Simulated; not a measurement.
`CO[SiH](N)F` → `CON` + `F[SiH]` at 700 K and 1 bar (silylene formation by 1,1-elimination).

Gas-phase electronic energies from the program, PBE0-D4/def2-TZVP geometries. CCSD(T)/CBS is the MP2 limit (def2-TZVPP, def2-QZVPP) plus CCSD(T) − MP2 in def2-TZVPP, frozen cores. This one scheme is used for every species. Each species was taken in one conformer, which may not be the lowest.

```csv
species,CCSD(T)/CBS energy (Eh),H − E (kJ/mol),S (J/(mol·K))
`CO[SiH](N)F`,-560.55584,292.7,476.1
`CON`,-170.85898,228.6,342.6
`F[SiH]`,-389.46371,50.0,276.0
```

H − E and S are ideal-gas, rigid-rotor, harmonic terms from PBE0-D4/def2-TZVP, for one conformer and one mirror image of each species. 1 Eh = 2625.50 kJ/mol, R = 8.31446 J/(mol·K).

Task: By hand: ΔE, ΔH, ΔS and ΔG.

Result: ΔE = (-170.85898) + (-389.46371) − (-560.55584) = 0.23315 Eh = 612.1 kJ/mol. Δ(H − E) = 228.6 + 50.0 − 292.7 = -14.1, so ΔH = 598.0 kJ/mol. ΔS = 342.6 + 276.0 − 476.1 = 142.5 J/(mol·K). ΔG = 598.0 − 700 × (142.5)/1000 = 498.2 kJ/mol.

Task: By hand: the equilibrium constant, and the temperature at which ΔG would vanish if ΔH and ΔS stayed fixed.

Result: log₁₀ K = −ΔG/(RT ln 10) = -37.2. ΔG = 0 at ΔH/ΔS = 4196 K, far beyond where these terms or the molecules hold.

The number of gas molecules changes by +1, which sets the sign of ΔS. A doubt of 5 kJ/mol in ΔE shifts log₁₀ K by 0.4 here. Other conformers and mirror images would add mixing entropy, several J/(mol·K) or more a flexible species. These are equilibria of isolated gas molecules and say nothing of rates. Largest T1 diagnostic: 0.015 (customary marks: 0.02 for closed shells, 0.045 for open ones).

Wall-clock times of runs on species here (3 to 11 atoms): PBE0-D4/def2-TZVPP single point (3 runs), 0.4 to 1.9 s each; PBE0-D4/def2-TZVP vibrational analysis (3 runs), 3.7 to 87 s each. They ran on 2 to 4 threads of AMD EPYC 7R13 (where recorded). Some hosts were shared, so the times are rough. The program was a development build.
